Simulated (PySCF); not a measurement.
Family: inverted singlet-triplet and singlet-fission chromophores. All species are isolated molecules in the gas phase. Each species was relaxed from one start; no search for lower structures was made at this level. Strings in code marks are SMILES.

The HOMO–LUMO gap from two functionals at the same geometries (PBE-D3(BJ)/def2-SVP), both in PySCF: PBE-D3(BJ)/def2-SVP and ωB97X-D3(BJ)/def2-SVP. 

```
species                                     PBE-D3(BJ)/def2-SVP (eV)
------------------------------------------  ------------------------
pentalene `C1=CC2=CC=CC2=C1`                                    1.04
azulene `c1ccc2cccc-2cc1`                                       2.06
calicene `C1=CC(=C2C=C2)C=C1`                                   2.11
sesquifulvalene `C1=CC=CC(=C2C=CC=C2)C=C1`                      1.49
```

Problem. What does ωB97X-D3(BJ)/def2-SVP give for each?

Solution. 
- pentalene `C1=CC2=CC=CC2=C1`: 6.99
- azulene `c1ccc2cccc-2cc1`: 7.35
- calicene `C1=CC(=C2C=C2)C=C1`: 8.87
- sesquifulvalene `C1=CC=CC(=C2C=CC=C2)C=C1`: 6.97
Over these rows, drawn at random from the members with no instability flagged (it was tested for open shells, ions and some series alone), PBE minus ωB97X-D3(BJ): mean -5.87 eV, from -6.77 eV to -5.28 eV.
